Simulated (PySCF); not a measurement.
Ga(F)(Br)(OH) (BrFGaHO), SMILES [OH][Ga]([F])[Br]. Heavy atoms are numbered as in [Ga:1]([F:2])([Br:3])[OH:4]. Hydrogens are named by the atom that carries them.

The structure is a stationary point at PBE0-D3(BJ)/def2-SVP. The structure was generated by enumeration; whether it is a known compound was not checked. Other conformers were not sampled.

These are PySCF with r2SCAN/def2-TZVPD values and carry that method's errors.

Mulliken values depend strongly on the basis, most of all with diffuse functions as here. ESP charges are fitted to the potential on shells at 1.4 to 2.0 van der Waals radii. Atomic charges (e), one atom of each kind:

```
atom     ESP fit  Mulliken    IAO  meta-Löwdin
-------  -------  --------  -----  -----------
Ga1         0.84      0.76      ?         1.06
F2         -0.40     -0.33  -0.52        -0.50
Br3        -0.17     -0.30      ?        -0.21
O4 (OH)    -0.69     -0.44      ?        -0.70
H on O4     0.42      0.30   0.37         0.35
```

Q: What belongs in the gaps? (Estimate from the structure and the level; the computed values follow.)

A: 
- Ga1, IAO: 1.10
- Br3, IAO: -0.20
- O4 (OH), IAO: -0.75
